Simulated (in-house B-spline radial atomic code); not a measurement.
A calculation on Ac IV (Ac3+) (an excited or competing configuration): its settings, and results tabulated from the run. Level of theory: Dirac-Hartree-Fock, average of configuration, Fermi nucleus of rms radius 5.66974 fm; calculated with a B-spline radial code for spherical atoms.

Command:
```bash
python run_scf.py task.json out
```
Settings (nuclear radius in fm, mass in u):
```
Z                89
configuration    [Kr] 4d9 4f14 5s2 5p6 5d10 6s2 6p6 9g1
hamiltonian      dirac
method           hf
spin_polarised   False
nucleus          fermi
rms_radius       5.66974
atomic_mass      227.02775
speed_of_light   137.035999084
```

Output (hartree, bohr):
```
 radial grid: 89 intervals, B-splines of order 8, outer radius 102 bohr

 iter        energy (Eh)    residual
    1      -25731.024896    1.45e+00
    2      -25735.458926    1.32e-01
    3      -25735.774229    4.08e-02
    4      -25735.802836    1.67e-02
    5      -25735.807374    4.22e-03
    6      -25735.807636    1.10e-03
    7      -25735.807653    1.62e-04
    8      -25735.807654    1.56e-05
    9      -25735.807654    4.76e-07

 total energy                    -25735.80765
 kinetic                           30947.9517
 electron-nucleus                 -65752.1135
 electron-electron                  9068.3542

 first-order corrections (not in the total)
   Gaunt                            37.2074
   retardation                      -3.9324
   frequency dependence             -0.8522
   self-energy                      29.4070
   Uehling                          -6.9797
   Wichmann-Kroll                    0.3573
   recoil                            0.0360

 orbital      occ     eigenvalue          <r>       <r^2>       <1/r>       r_max    small
 1s1/2      2.000     -3953.7358    0.0143323 0.000287326     115.579    0.008619  1.18e-01
 2s1/2      2.000      -737.9214    0.0594265  0.00425324     29.0317     0.05101  2.76e-02
 2p1/2      2.000      -709.8122    0.0483921  0.00295846     28.9413     0.03677  2.77e-02
 2p3/2      4.000      -590.2242    0.0581711  0.00412429     21.9208     0.04529  2.37e-02
 3s1/2      2.000      -188.7477     0.154393   0.0274375     10.6124      0.1437  9.45e-03
 3p1/2      2.000      -176.0449     0.145475   0.0247877     10.5079      0.1334  9.39e-03
 3p3/2      4.000      -148.4197     0.163038   0.0309144     8.66511      0.1503  8.25e-03
 3d3/2      4.000      -128.2115     0.141257   0.0234329       8.541      0.1161  8.09e-03
 3d5/2      6.000      -122.5570     0.146512   0.0250818     8.15583      0.1207  7.80e-03
 4s1/2      2.000       -50.0719     0.336444     0.12782     4.53784      0.3204  3.37e-03
 4p1/2      2.000       -44.3386     0.335615    0.128199     4.42747       0.317  3.28e-03
 4p3/2      4.000       -37.1268     0.369579    0.155151     3.81548      0.3493  2.87e-03
 4d3/2      3.600       -28.0177     0.369984    0.158148     3.61686      0.3387  2.64e-03
 4d5/2      5.400       -26.6670      0.38064    0.167174     3.48334      0.3483  2.53e-03
 4f5/2      6.000       -14.5610     0.371255     0.16158     3.20817       0.299  2.19e-03
 4f7/2      8.000       -14.2227     0.376467    0.165993     3.15841      0.3033  2.15e-03
 5s1/2      2.000       -12.5090     0.710671    0.563774     1.97966      0.6718  1.03e-03
 5p1/2      2.000       -10.2404     0.741769     0.61701     1.87312      0.6933  9.45e-04
 5p3/2      4.000        -8.5747     0.814418    0.743397     1.65464        0.76  8.13e-04
 5d3/2      4.000        -5.1050      0.91738    0.956886     1.45345       0.829  6.61e-04
 5d5/2      6.000        -4.8506     0.944282     1.01351     1.40397      0.8526  6.28e-04
 6s1/2      2.000        -3.1512        1.558     2.70085    0.845568        1.44  2.53e-04
 6p1/2      2.000        -2.3974      1.70301     3.23562    0.767718       1.558  2.15e-04
 6p3/2      4.000        -2.0767      1.87848     3.93095    0.683041       1.718  1.77e-04
 9g7/2      0.444        -0.0996      27.5688     858.599   0.0508285       31.85  2.80e-06
 9g9/2      0.556        -0.0996      27.5574     857.937   0.0508726       31.84  2.80e-06

 Slater integrals (Eh)
   F0(4d3/2,4d3/2)               2.430183
   F2(4d3/2,4d3/2)               1.230421
   F0(4d3/2,4d5/2)               2.395025
   F2(4d3/2,4d5/2)               1.213622
   G2(4d3/2,4d5/2)               1.205940
   G4(4d3/2,4d5/2)               0.813322
   F0(4d3/2,9g7/2)               0.050828
   F2(4d3/2,9g7/2)               0.000202
   G2(4d3/2,9g7/2)               0.000002
   G4(4d3/2,9g7/2)               0.000001
   F0(4d3/2,9g9/2)               0.050872
   F2(4d3/2,9g9/2)               0.000203
   G4(4d3/2,9g9/2)               0.000001
   G6(4d3/2,9g9/2)               0.000001
   F0(4d5/2,4d5/2)               2.361791
   F2(4d5/2,4d5/2)               1.199913
   F4(4d5/2,4d5/2)               0.808919
   F0(4d5/2,9g7/2)               0.050828
   F2(4d5/2,9g7/2)               0.000214
   F4(4d5/2,9g7/2)               0.000010
   G2(4d5/2,9g7/2)               0.000002
   G4(4d5/2,9g7/2)               0.000001
   G6(4d5/2,9g7/2)               0.000001
   F0(4d5/2,9g9/2)               0.050872
   (list cut)
```

Time taken, with all properties: 4.5 s on 1 thread of Arm Neoverse V1 (shared host).

For the Dirac Hamiltonian the kinetic term is c α·p + (β - 1)c².
